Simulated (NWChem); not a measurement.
Molecule: GaNH5F; SMILES of its parts N.[F][GaH2]

```xyz
8

Ga    -0.4353     0.2812    -0.0011
H     -0.8574     0.5414     1.5000
H     -1.3891     0.2924    -1.2618
F      1.2454     0.8096    -0.3722
N      0.3073    -1.7486     0.0390
H      1.2881    -1.5520    -0.1678
H     -0.0647    -2.3643    -0.6819
H      0.2481    -2.2178     0.9411
```
Atoms are numbered in this order, from 1.

Computed with NWChem. Pople sets run with spherical d functions. The geometry was optimised at B3LYP/6-31G* (spherical d). B3LYP is NWChem's, with the RPA form of VWN correlation. Vzz is the largest principal value of the second derivative of the potential at the nucleus (NWChem prints the opposite sign); η is the asymmetry. Non-relativistic.

For level B3LYP/6-31G*:

* **Vzz Ga1 (a.u.)**: 1.594
* **Vzz N5 (a.u.)**: -0.615

### Question
How do the values read with level Hartree-Fock/6-31G* instead?

### Answer
The vzz Ga1 (a.u.) comes out as 1.747 and the vzz N5 (a.u.) comes out as -0.650.
